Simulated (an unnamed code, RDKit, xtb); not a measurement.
System: bromo(dimethyl)borane, C$_{2}$H$_{6}$BBr, net charge 0, singlet state. SMILES: CB(C)Br

Atoms: B1, C2, C3, Br4, H5, H6, H7, H8, H9, H10. Bonds: B1-C2, B1-C3, B1-Br4, C2-H5, C2-H6, C2-H7, C3-H8, C3-H9, C3-H10.

Optimised bond lengths (Å) and angles (degrees) at several levels: GFN-FF with xtb; UFF with RDKit; GFN1-xTB with xtb; B3LYP-D3(BJ)/def2-TZVP with the unnamed code.

| coordinate | GFN-FF | UFF | GFN1-xTB | B3LYP-D3(BJ)/def2-TZVP |
|---|---|---|---|---|
| B1-C2 | 1.559 | 1.590 | 1.567 | 1.557 |
| B1-Br4 | 1.992 | 2.001 | 1.955 | 1.950 |
| C2-H5 | 1.086 | 1.109 | 1.089 | 1.089 |
| C2-H6 | 1.086 | 1.109 | 1.093 | 1.099 |
| C2-H7 | 1.087 | 1.110 | 1.090 | 1.093 |
| C2-B1-C3 | 121.0 | 121.3 | 122.7 | 124.2 |
| C2-B1-Br4 | 119.5 | 119.4 | 118.7 | 117.9 |
